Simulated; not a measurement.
`CNB(F)S` → `FBS` + `C=N`  (β-hydride elimination)

Program: an electronic-structure code. Geometries: PBE0-D4/def2-TZVP. ΔE: electronic, gas phase. CCSD(T)/CBS adds triple-zeta CCSD(T) − MP2 to the extrapolated MP2 energy (def2 sets, frozen cores). This one scheme is used for every species. DFT in def2-TZVPP. B3LYP here is the variant with VWN-RPA as its local correlation; programs differ in this. One conformer a species, not always the lowest.

| level | ΔE (kJ/mol) | difference from CCSD(T)/CBS |
| --- | --- | --- |
| r2SCAN-D4 | 249.8 | 11.7 |
| PBE0-D4 | 257.0 | 18.9 |
| B3LYP-D4 | 235.2 | -2.9 |
| ωB97X-V | 247.0 | 8.9 |
| PBE | 233.9 | -4.2 |
| B3LYP | 222.3 | -15.8 |
| MP2/def2-TZVPP | 245.8 | 7.7 |
| SCS-MP2/def2-TZVPP | 231.7 | -6.4 |
| HF/def2-QZVPP | 217.6 | -20.5 |
| HF/CBS(def2) | 217.5 | -20.6 |
| CCSD(T)/CBS | 238.1 | 0 |

Largest T1 diagnostic among the species: 0.014.

The D4 term adds +12.9 kJ/mol with B3LYP and +7.0 kJ/mol with PBE0; it sums over pairs of atoms, weighted by their polarisabilities, and B3LYP, whose exchange is more repulsive, gets the larger term. In def2-TZVPP, CCSD(T) changes the Hartree–Fock value by +14.3 kJ/mol (the triples alone add −1.3 kJ/mol) and MP2 changes it by +27.7 kJ/mol. From PBE to PBE0 (25 % exact exchange), in def2-TZVPP and without D4, ΔE moves by +16.1 kJ/mol.

CCSD(T)/CBS has its own doubt, a few kJ/mol and more with outer-core shells, so smaller differences from it don't rank the levels.

Wall-clock times of runs on species here (5 to 10 atoms): PBE0-D4/def2-TZVPP single point (3 runs), 0.65 to 1.9 s each on 2 to 4 threads; CCSD(T)/def2-QZVPP single point (2 runs), 21 s to 3.1 min each on 2 threads. The processor was Intel Xeon Platinum 8488C (where recorded). Some hosts were shared, and the program was a development build.
